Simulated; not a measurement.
Problem. Calculated with a radial shooting solver on a logarithmic mesh with Libxc functionals: non-relativistic Kohn-Sham, exchange-only LDA, spin-polarised, spherical densities, point nucleus. Response by self-consistent Sternheimer equations with the Hartree and adiabatic exchange-only LDA kernel. Estimate the static dipole polarisabilities of N5+ ([He]) and Be2+ ([He]) and the C6 coefficients of the three pairs.

Solution. alpha = 0.004886 and 0.05730 bohr^3; C6 = 0.0003227 (N5+-N5+), 0.001713 (N5+-Be2+), 0.01273 (Be2+-Be2+) hartree bohr^6.

Time and hardware: two timed runs behind this took 0.08 s of wall time each, on one thread (processor not recorded).
